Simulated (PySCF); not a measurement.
HBF, charge +1, singlet, geometry from GFN2-xTB (a state made from the parent by changing its charge); HF/def2-TZVP, IEF-PCM(dichloromethane) in PySCF.

The PySCF input:
```python
from pyscf import gto, scf, solvent

mol = gto.M(
    atom='''
B    -0.00000000   -0.00000000   -0.64034455
F     0.00000000    0.00000000    0.55728834
H    -0.00000000   -0.00000000   -1.81387235
''',
    basis='def2-tzvp',
    charge=1,
    verbose=4,
)

mf = scf.RHF(mol)
mf = mf.PCM()
mf.with_solvent.method = 'IEF-PCM'
mf.with_solvent.eps = 8.93
mf.kernel()
```

### Question
What does PySCF print? Leave out banner, timings and long lists.

### Answer

```
PySCF version 2.14.0

[INPUT] verbose = 4
[INPUT] num. atoms = 3
[INPUT] num. electrons = 14
[INPUT] charge = 1
[INPUT] spin (= nelec alpha-beta = 2S) = 0
[INPUT] symmetry False subgroup None
[INPUT] Mole.unit = angstrom
[INPUT] Symbol           X                Y                Z      unit          X                Y                Z       unit  Magmom
[INPUT]  1 B      0.000000000000   0.000000000000  -0.640344550000 AA    0.000000000000   0.000000000000  -1.210075824858 Bohr   0.0
[INPUT]  2 F      0.000000000000   0.000000000000   0.557288340000 AA    0.000000000000   0.000000000000   1.053122335013 Bohr   0.0
[INPUT]  3 H      0.000000000000   0.000000000000  -1.813872350000 AA    0.000000000000   0.000000000000  -3.427721966421 Bohr   0.0

nuclear repulsion = 24.1465600560726
number of shells = 26
number of NR pGTOs = 100
number of NR cGTOs = 68
basis = def2-tzvp
ecp = {}

******** <class 'pyscf.solvent._attach_solvent.PCMRHF'> ********
method = PCMRHF
initial guess = minao
damping factor = 0
level_shift factor = 0
DIIS = <class 'pyscf.scf.diis.CDIIS'>
diis_start_cycle = 1
diis_space = 8
diis_damp = 0
SCF conv_tol = 1e-09
SCF conv_tol_grad = None
SCF max_cycles = 50
direct_scf = True
direct_scf_tol = 1e-13
******** <class 'pyscf.solvent.pcm.PCM'> (In testing) ********

WARN: PCM is an experimental feature. It is still in testing.
Features and APIs may be changed in the future.

lebedev_order = 29 (302 grids per sphere)
eps = 8.93
frozen = False
Set gradient conv threshold to 3.16228e-05
Initial guess from minao.
PCM E_diel = -5.13941518379125e-05
Solvent Energy = -5.13941518379125e-05
init E= -124.911517451522
  HOMO = -0.590878176562324  LUMO = 0.0468877437700009  gap/eV = 17.35449
PCM E_diel = -0.106396576757933
Solvent Energy = -0.106396576757933
cycle= 1 E= -124.498286610979  delta_E= 0.413  |g|= 0.473  |ddm|= 1.15
  HOMO = -0.826092015040924  LUMO = -0.0434647828431764  gap/eV = 21.29637
PCM E_diel = -0.101504780151248
Solvent Energy = -0.101504780151248
cycle= 2 E= -124.557915627941  delta_E= -0.0596  |g|= 0.201  |ddm|= 0.389
  HOMO = -0.782813561397639  LUMO = -0.00698281230031309  gap/eV = 21.11143
PCM E_diel = -0.102118777099024
Solvent Energy = -0.102118777099024
cycle= 3 E= -124.563736022519  delta_E= -0.00582  |g|= 0.0605  |ddm|= 0.103
  HOMO = -0.771498768961081  LUMO = 0.00499166362607127  gap/eV = 21.12938
PCM E_diel = -0.101903352381767
Solvent Energy = -0.101903352381767
cycle= 4 E= -124.5643256894  delta_E= -0.00059  |g|= 0.00761  |ddm|= 0.0315
  HOMO = -0.770835789078102  LUMO = 0.00512983066440389  gap/eV = 21.11510
PCM E_diel = -0.10186785365066
Solvent Energy = -0.10186785365066
cycle= 5 E= -124.564347578479  delta_E= -2.19e-05  |g|= 0.00118  |ddm|= 0.00964
  HOMO = -0.771031987581363  LUMO = 0.00493064707305183  gap/eV = 21.11502
PCM E_diel = -0.101860928945029
Solvent Energy = -0.101860928945029
cycle= 6 E= -124.564348171757  delta_E= -5.93e-07  |g|= 0.000181  |ddm|= 0.00145
  HOMO = -0.771044501342597  LUMO = 0.00491872137277743  gap/eV = 21.11503
PCM E_diel = -0.101859871299421
Solvent Energy = -0.101859871299421
cycle= 7 E= -124.564348185554  delta_E= -1.38e-08  |g|= 2.31e-05  |ddm|= 0.000295
  HOMO = -0.771042959935816  LUMO = 0.00491842592261867  gap/eV = 21.11498
PCM E_diel = -0.101859631482916
Solvent Energy = -0.101859631482916
cycle= 8 E= -124.564348185835  delta_E= -2.8e-10  |g|= 4.7e-06  |ddm|= 5.39e-05
  HOMO = -0.771042526192449  LUMO = 0.00491855005630687  gap/eV = 21.11498
PCM E_diel = -0.101859611567756
Solvent Energy = -0.101859611567756
Extra cycle  E= -124.564348185843  delta_E= -8.47e-12  |g|= 1.82e-06  |ddm|= 4.57e-06
converged SCF energy = -124.564348185843
```
